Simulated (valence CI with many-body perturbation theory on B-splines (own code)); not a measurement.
# Rg⁹⁸⁺: electric-dipole lines

Method: valence CI with perturbative core correlation (CI+MBPT): three valence electrons over a frozen Dirac-Fock core [Ne], radial functions for each j: 11 s, 11 p, 9 d, 7 f, 5 g, 2 h, 1 i, with the one-electron correlation potential Σ1 (screened to all orders), the two-electron term Σ2, the three-electron term Σ3, Breit, model QED; selected single and double excitations, second order for the rest (own B-spline code, finite nucleus).

The last digits are not significant, and no measured levels were compared; by estimate large intervals hold to a few tenths of a per cent, small ones and those within an open d or f shell to about a per cent. The start configuration was taken from a lighter ion of the sequence.

Lines 51 to 100 of 243 in falling wavelength, among levels below 7604.4 eV, chosen from the strongest by gf and those to the six lowest levels. Wavelengths and rates use the calculated energies. Electric multipoles are in the length gauge, E1 and E2 with the static RPA response of the core. Weak lines are less certain than strong ones. Lines between different terms over intervals too small for the method are left out, as are lines whose strength nearly cancels. The highest levels of a list are the least certain.

Levels are named by their leading jj configuration (3d3/2^4 stands for four electrons in 3d with j = 3/2), which in mixed levels can hold well under half, so a name can repeat and another be missing. Letters in brackets count levels of one name in rising energy.

```
λ vac (Å)                          Upper                       Lower   A (s⁻¹)  S (a.u.) with core polarisation  S without
    14.25     (3s 3d3/2 3d5/2) J=5/2 [b]  (3s 3p3/2 3d3/2) J=5/2 [c]  9.53e+11                         8.17e-03   8.23e-03
    14.12         (3s 3p1/2 3d5/2) J=3/2      (3s 3p1/2 3p3/2) J=1/2  2.15e+12                         1.19e-02   1.20e-02
    14.10     (3s 3p1/2 3d5/2) J=5/2 [a]      (3s 3p1/2 3p3/2) J=5/2  8.24e+10                         6.84e-04   6.89e-04
    14.05         (3s 3d3/2 3d5/2) J=1/2  (3s 3p3/2 3d3/2) J=1/2 [b]  2.44e+12                         6.67e-03   6.73e-03
    14.05  (3p1/2 3p3/2 3d5/2) J=3/2 [a]       (3p1/2 3p3/2^2) J=3/2  1.25e+12                         6.86e-03   6.92e-03
    13.98     (3s 3d3/2 3d5/2) J=5/2 [b]  (3s 3p3/2 3d3/2) J=3/2 [b]  1.49e+12                         1.21e-02   1.22e-02
    13.97  (3p1/2 3p3/2 3d5/2) J=5/2 [b]  (3s 3p3/2 3d3/2) J=3/2 [a]  4.43e+11                         3.58e-03   3.60e-03
    13.92      (3p1/2 3p3/2 3d5/2) J=1/2       (3p1/2 3p3/2^2) J=1/2  2.23e+12                         5.94e-03   5.98e-03
    13.92         (3s 3p3/2 3d5/2) J=1/2          (3s 3p3/2^2) J=1/2  3.03e+12                         8.06e-03   8.13e-03
    13.84     (3s 3p3/2 3d5/2) J=5/2 [a]          (3s 3p3/2^2) J=5/2  2.15e+12                         1.69e-02   1.70e-02
    13.81     (3s 3d3/2 3d5/2) J=7/2 [a]  (3s 3p3/2 3d3/2) J=5/2 [b]  3.22e+12                         3.35e-02   3.38e-02
    13.76     (3s 3p3/2 3d5/2) J=5/2 [b]          (3s 3p3/2^2) J=3/2  4.65e+12                         3.59e-02   3.62e-02
    13.76  (3p1/2 3p3/2 3d5/2) J=3/2 [b]       (3p1/2 3p3/2^2) J=1/2  1.87e+12                         9.62e-03   9.69e-03
    13.75     (3s 3d3/2 3d5/2) J=5/2 [a]  (3s 3p3/2 3d3/2) J=3/2 [a]  2.46e+12                         1.90e-02   1.91e-02
    13.75     (3s 3p1/2 3d5/2) J=5/2 [b]  (3s 3p1/2 3p3/2) J=3/2 [b]  1.66e+12                         1.28e-02   1.29e-02
    13.75     (3s 3d3/2 3d5/2) J=3/2 [b]  (3s 3p3/2 3d3/2) J=3/2 [b]  1.29e+12                         6.60e-03   6.65e-03
    13.71  (3p1/2 3p3/2 3d5/2) J=5/2 [a]  (3s 3p3/2 3d3/2) J=5/2 [a]  1.46e+12                         1.12e-02   1.12e-02
    13.69             (3s^2 3d5/2) J=5/2          (3s^2 3p3/2) J=3/2  3.01e+12                         2.29e-02   2.31e-02
    13.69         (3s 3p1/2 3d5/2) J=3/2  (3s 3p1/2 3p3/2) J=3/2 [b]  5.03e+11                         2.55e-03   2.57e-03
    13.67         (3s 3p1/2 3d5/2) J=7/2      (3s 3p1/2 3p3/2) J=5/2  2.58e+12                         2.61e-02   2.62e-02
    13.66     (3s 3p3/2 3d5/2) J=7/2 [a]          (3s 3p3/2^2) J=5/2  3.52e+12                         3.54e-02   3.56e-02
    13.63          (3p1/2^2 3d5/2) J=5/2       (3p1/2^2 3p3/2) J=3/2  1.76e+12                         1.32e-02   1.33e-02
    13.63  (3p1/2 3p3/2 3d5/2) J=5/2 [b]       (3p1/2 3p3/2^2) J=3/2  3.54e+12                         2.65e-02   2.67e-02
    13.63     (3s 3p3/2 3d5/2) J=3/2 [b]          (3s 3p3/2^2) J=1/2  2.35e+12                         1.17e-02   1.18e-02
    13.61     (3s 3p1/2 3d5/2) J=5/2 [a]  (3s 3p1/2 3p3/2) J=3/2 [a]  2.80e+12                         2.09e-02   2.10e-02
    13.57     (3s 3d3/2 3d5/2) J=3/2 [a]  (3s 3p3/2 3d3/2) J=3/2 [a]  6.09e+11                         3.00e-03   3.03e-03
    13.54  (3p1/2 3p3/2 3d5/2) J=7/2 [b]  (3s 3p3/2 3d3/2) J=5/2 [a]  3.09e+12                         3.03e-02   3.05e-02
    13.51     (3s 3d3/2 3d5/2) J=3/2 [a]  (3s 3p3/2 3d3/2) J=1/2 [a]  1.92e+12                         9.33e-03   9.41e-03
    13.40     (3s 3p1/2 3d5/2) J=5/2 [b]      (3s 3p1/2 3p3/2) J=5/2  5.15e+11                         3.67e-03   3.70e-03
    13.34         (3s 3d3/2 3d5/2) J=9/2      (3s 3p3/2 3d3/2) J=7/2  2.64e+12                         3.10e-02   3.12e-02
    13.34         (3s 3p1/2 3d5/2) J=3/2      (3s 3p1/2 3p3/2) J=5/2  5.79e+10                         2.71e-04   2.74e-04
    13.29     (3s 3d3/2 3d5/2) J=5/2 [b]  (3s 3p3/2 3d3/2) J=5/2 [b]  3.64e+11                         2.53e-03   2.55e-03
    13.16     (3s 3d3/2 3d5/2) J=7/2 [b]      (3s 3p3/2 3d3/2) J=7/2  4.48e+11                         4.03e-03   4.07e-03
    13.14     (3s 3p3/2 3d5/2) J=7/2 [b]          (3s 3p3/2^2) J=5/2  1.31e+12                         1.17e-02   1.18e-02
    12.95     (3s 3p1/2 3d5/2) J=5/2 [b]  (3s 3p1/2 3p3/2) J=3/2 [a]  4.04e+09                         2.60e-05   2.62e-05
    12.90         (3s 3p1/2 3d5/2) J=3/2  (3s 3p1/2 3p3/2) J=3/2 [a]  2.08e+11                         8.82e-04   8.90e-04
    12.30          (3p1/2^2 3d3/2) J=3/2          (3s^2 3p3/2) J=3/2  2.03e+08                         7.45e-07   7.53e-07
    4.862             (3s^2 3p3/2) J=3/2          (3s 3p1/2^2) J=1/2  8.36e+10                         1.90e-05   1.91e-05
    3.945  (3p1/2 3p3/2 3d3/2) J=3/2 [a]      (3s 3p1/2 3d3/2) J=1/2  7.17e+12                         8.69e-04   8.79e-04
    3.944     (3s 3p1/2 3p3/2) J=3/2 [a]          (3s^2 3p1/2) J=1/2  1.24e+12                         1.50e-04   1.52e-04
    3.942     (3s 3p3/2 3d3/2) J=5/2 [b]          (3s^2 3d3/2) J=3/2  1.26e+13                         2.28e-03   2.30e-03
    3.933  (3p1/2 3p3/2 3d5/2) J=7/2 [a]  (3s 3p1/2 3d5/2) J=5/2 [b]  6.69e+12                         1.61e-03   1.62e-03
    3.932     (3s 3p3/2 3d5/2) J=5/2 [a]          (3s^2 3d5/2) J=5/2  2.21e+13                         3.99e-03   4.03e-03
    3.920          (3p1/2 3p3/2^2) J=3/2      (3s 3p1/2 3p3/2) J=1/2  5.53e+13                         6.58e-03   6.65e-03
    3.920             (3s 3p3/2^2) J=5/2          (3s^2 3p3/2) J=3/2  4.29e+13                         7.65e-03   7.72e-03
    3.915     (3s 3p1/2 3d3/2) J=3/2 [a]          (3s 3p1/2^2) J=1/2  1.85e+11                         2.19e-05   2.20e-05
    3.915  (3p1/2 3p3/2 3d5/2) J=3/2 [a]      (3s 3p1/2 3d5/2) J=3/2  4.58e+13                         5.42e-03   5.48e-03
    3.913  (3p1/2 3p3/2 3d3/2) J=5/2 [b]  (3s 3p1/2 3d3/2) J=3/2 [b]  6.14e+13                         1.09e-02   1.10e-02
    3.910  (3p1/2 3p3/2 3d5/2) J=7/2 [a]      (3s 3p1/2 3d5/2) J=7/2  1.03e+13                         2.42e-03   2.45e-03
    3.909     (3s 3p3/2 3d3/2) J=5/2 [a]  (3s 3p1/2 3p3/2) J=3/2 [b]  2.58e+13                         4.57e-03   4.62e-03
```

Cost: the run behind this took 1.8 min (wall time) on one thread of Arm Neoverse V1. The host was shared with other jobs, which can slow a run.
